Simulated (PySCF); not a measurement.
# Computed data sheet: `[GeH3][GeH3]`

Species: Ge2H6.
SMILES with atom numbers: `[GeH3:1][GeH3:2]` (hydrogens: H3, H4, H5 on Ge1; H6, H7, H8 on Ge2)

PBE0-D3(BJ)/def2-TZVP geometry optimisation, gas phase (PySCF):

```yaml
Point_group: D3d
Rotational_constants_A_B_C: 40.246, 2.097, 2.097 GHz
```

From B97-2/pcSseg-2 ground state and GIAO shieldings, non-relativistic (PySCF):

```yaml
Dipole_moment: 0.00 D by symmetry (numerical residue 0.01 D)
HOMO_energy: -7.98 eV
LUMO_energy: 0.12 eV
HOMO–LUMO_gap: 8.10 eV
1H_chemical_shifts_computed_TMS_as_zero_by_class: 3.87 (H3/H4/H5/H6/H7/H8) ppm
Isotropic_shieldings_of_nuclei_other_than_C_and_H_by_class: 1649 (Ge1/Ge2) ppm
```

Monoisotopic mass (most abundant isotopes): 153.8893 u.

Point group D3d forbids a permanent dipole, so the rigid molecule has no electric-dipole pure rotational spectrum. The rotational constants are those of a prolate symmetric top. With B = h/(8π²I), that is 505.379 GHz u Å² over I, the principal moments of inertia are 12.6, 241.0 and 241.0 u Å² (most abundant isotopes).

Isolated species at its PBE0-D3(BJ)/def2-TZVP geometry, gas phase. The calculation is non-relativistic and has no spin–orbit coupling, an omission that weighs most on germanium. Atoms bound to Ge lack the heavy atom's spin–orbit term in their shielding, so their NMR values are less reliable.

Wall time of the runs with 8 atoms in the input: B97-2/pcSseg-2 NMR shielding, 28 s; PBE0-D3(BJ)/def2-TZVP geometry optimisation, 45 s. They ran on one thread of Arm Neoverse N1. The times give a sense of scale, and aren't a controlled comparison. The hosts were shared, so the times are rough.
